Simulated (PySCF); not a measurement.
CaCl, doublet, at a GFN2-xTB geometry (such geometries of metal compounds can be far from the true shape) (the spin is typed, not shown lowest). Base run: DF-B3LYP/6-311++G** (PySCF).

PySCF was given this input:
```python
from pyscf import gto, scf, dft
import numpy

mol = gto.M(
    atom='''
Ca   -0.000000   -0.000000   -1.086748
Cl    0.000000    0.000000    1.278527
''',
    basis='6-311++g**',
    charge=0,
    spin=1,
    verbose=4,
)
print('smallest overlap eigenvalue', numpy.linalg.eigvalsh(mol.intor('int1e_ovlp'))[0])

mf = dft.UKS(mol)
mf.xc = 'b3lyp'
mf = mf.density_fit(auxbasis='def2-universal-jkfit')
mf.kernel()
```

Each row names what was changed in the base input (with any setting that the change needs).

```csv
change,ΔE vs base (mEh),basis functions,orbitals kept,dipole (D),SCF cycles
base,0.000,73,73,4.25,10
remove_linear_dep_ threshold = 1e-6,0.000,73,73,4.25,10
remove_linear_dep_ threshold = 1e-3,0.000,73,73,4.25,10
remove_linear_dep_ threshold = 1e-4,0.000,73,73,4.25,10
cart = on,-1.608,76,76,4.24,10
remove_linear_dep_ threshold = 1e-2,0.000,73,73,4.25,10
uncontracted = on (with basis='unc-6-311++g**'),-12.659,119,119,4.25,11
remove_linear_dep_ threshold = 1e-8,0.000,73,73,4.25,10
remove_linear_dep_ threshold = 1e-5,0.000,73,73,4.25,10
```

Open shells are given as the SCF converged; they aren't shown to be the lowest states, and a large step between rows can be another state.
